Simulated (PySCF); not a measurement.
Intended: GeTe, charge +1, doublet, geometry from GFN2-xTB (a state made from the parent by changing its charge; the spin is typed, not shown lowest) (all electrons, no relativity), PBE0/3-21G (PySCF).

PySCF was given this input:
```python
from pyscf import gto, scf, dft

mol = gto.M(
    atom='''
Ge   -0.00000000   -0.00000000   -1.55418152
Te    0.00000000    0.00000000    0.95641940
''',
    basis='3-21g',
    charge=1,
    spin=1,
    verbose=4,
)

mf = dft.RKS(mol)
mf.xc = 'pbe0'
mf.kernel()
```

The log (banner, timings and long lists left out):

```
PySCF version 2.14.0

[INPUT] verbose = 4
[INPUT] num. atoms = 2
[INPUT] num. electrons = 83
[INPUT] charge = 1
[INPUT] spin (= nelec alpha-beta = 2S) = 1
[INPUT] symmetry False subgroup None
[INPUT] Mole.unit = angstrom
[INPUT] Symbol           X                Y                Z      unit          X                Y                Z       unit  Magmom
[INPUT]  1 Ge     0.000000000000   0.000000000000  -1.554181520000 AA    0.000000000000   0.000000000000  -2.936977420660 Bohr   0.0
[INPUT]  2 Te     0.000000000000   0.000000000000   0.956419400000 AA    0.000000000000   0.000000000000   1.807370726221 Bohr   0.0

nuclear repulsion = 350.73311411472
number of shells = 23
number of NR pGTOs = 135
number of NR cGTOs = 53
basis = 3-21g
ecp = {}

******** <class 'pyscf.dft.roks.ROKS'> ********
method = ROKS
initial guess = minao
damping factor = 0
level_shift factor = 0
DIIS = <class 'pyscf.scf.diis.CDIIS'>
diis_start_cycle = 1
diis_space = 8
diis_damp = 0
SCF conv_tol = 1e-09
SCF conv_tol_grad = None
SCF max_cycles = 50
direct_scf = True
direct_scf_tol = 1e-13
num. doubly occ = 41  num. singly occ = 1
XC library pyscf.dft.libxc version 7.1.2
    S. Lehtola, C. Steigemann, M. J. T. Oliveira, and M. A. L. Marques,  SoftwareX 7, 1–5 (2018)
XC functionals = pbe0
    C. Adamo and V. Barone,  J. Chem. Phys. 110, 6158 (1999)
    M. Ernzerhof and G. E. Scuseria,  J. Chem. Phys. 110, 5029 (1999)
radial grids:
    Treutler-Ahlrichs [JCP 102, 346 (1995); DOI:10.1063/1.469408] (M4) radial grids

becke partition: Becke, JCP 88, 2547 (1988); DOI:10.1063/1.454033
pruning grids: <function nwchem_prune>
grids dens level: 3
symmetrized grids: False
atomic radii adjust function: <function treutler_atomic_radii_adjust>
small_rho_cutoff = 0
Set gradient conv threshold to 3.16228e-05
tot grids = 42600
init E= -8633.99478026953
  HOMO = -0.309774820319479  LUMO = -0.159975568029092  gap/eV = 4.07625
cycle= 1 E= -8651.2038441994  delta_E= -17.2  |g|= 0.34  |ddm|= 1.32
  HOMO = -0.487358285296246  LUMO = -0.330058023290789  gap/eV = 4.28036
cycle= 2 E= -8649.75067470544  delta_E= 1.45  |g|= 1.43  |ddm|= 2.15
  HOMO = -0.475671254593275  LUMO = -0.337556882649057  gap/eV = 3.75828
cycle= 3 E= -8651.30725293033  delta_E= -1.56  |g|= 0.129  |ddm|= 1.91
  HOMO = -0.462549571848796  LUMO = -0.323720346897674  gap/eV = 3.77774
cycle= 4 E= -8651.31801443113  delta_E= -0.0108  |g|= 0.0407  |ddm|= 0.182
  HOMO = -0.457298534748051  LUMO = -0.322768477305064  gap/eV = 3.66075
cycle= 5 E= -8651.31939843347  delta_E= -0.00138  |g|= 0.00322  |ddm|= 0.0919
  HOMO = -0.455230764197418  LUMO = -0.322296167897101  gap/eV = 3.61733
cycle= 6 E= -8651.31940547699  delta_E= -7.04e-06  |g|= 0.00106  |ddm|= 0.00848
  HOMO = -0.4548182557266  LUMO = -0.322568184732729  gap/eV = 3.59871
cycle= 7 E= -8651.31940643088  delta_E= -9.54e-07  |g|= 0.000374  |ddm|= 0.00301
  HOMO = -0.454854805525928  LUMO = -0.322525400516349  gap/eV = 3.60087
cycle= 8 E= -8651.31940652596  delta_E= -9.51e-08  |g|= 8.56e-05  |ddm|= 0.000508
  HOMO = -0.454865421603173  LUMO = -0.322516822809317  gap/eV = 3.60139
cycle= 9 E= -8651.31940653118  delta_E= -5.22e-09  |g|= 1.38e-05  |ddm|= 0.000198
  HOMO = -0.454864337934727  LUMO = -0.322518159860831  gap/eV = 3.60132
cycle= 10 E= -8651.31940653134  delta_E= -1.67e-10  |g|= 2.78e-07  |ddm|= 2.75e-05
  HOMO = -0.454864460395972  LUMO = -0.322518175267816  gap/eV = 3.60133
Extra cycle  E= -8651.31940653134  delta_E= 7.28e-12  |g|= 8.37e-08  |ddm|= 1.58e-06
converged SCF energy = -8651.31940653134
```

**Question.** Find the mistake and give the fix.

**Answer.** A restricted method was typed for an open shell. The run ends without an error, but with the result of another method (restricted open-shell): -8651.31941 Eh against -8651.30208 Eh for the unrestricted input (-10.87 kcal/mol). That difference is not the effect of the restriction: for the same state, UKS cannot lie above ROKS. The two runs reached different states, ROKS one with the hole in a π orbital and UKS, from the default guess, a higher one with the hole in a σ orbital. Signs: `method = ROKS` in the log, and <S^2> exactly 0.75 (the UKS run gives 0.76). Mend: use the unrestricted one, and check which state it reaches, for example by also starting it from the ROKS density.
```diff
-mf = dft.RKS(mol)
+mf = dft.UKS(mol)
 mf.xc = 'pbe0'
```
